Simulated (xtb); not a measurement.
dimethylacetylene (C4H6), singlet, geometry from GFN2-xTB.

Input for xtb:
```
$ xtb mol.xyz --gfn 2 --gbsa chcl3 --json

# file mol.xyz
10

C      0.00350171     0.00681221     2.04717461
C      0.00102454     0.00199315     0.59897157
C     -0.00102454    -0.00199315    -0.59897157
C     -0.00350171    -0.00681221    -2.04717461
H     -0.01660974     1.03166869     2.41791685
H     -0.87195983    -0.52171478     2.42454899
H      0.90099445    -0.48578258     2.42139677
H     -0.02489300     1.01555447    -2.42465823
H      0.89271120    -0.50189680    -2.42117830
H     -0.88024308    -0.53782899    -2.41802609
```

Question: What does this run give for the HOMO-LUMO gap, partial charges in atom order, dipole moment, total energy?

Answer: 
```yaml
HOMO-LUMO gap: 6.90 eV
partial_charges_in_atom_order: C1 -0.09, C2 -0.07, C3 -0.07, C4 -0.09, H5 0.05, H6 0.05, H7 0.05, H8 0.05, H9 0.05, H10 0.05
dipole_moment: 0.00 D
total_energy: -11.563474 Ha
```
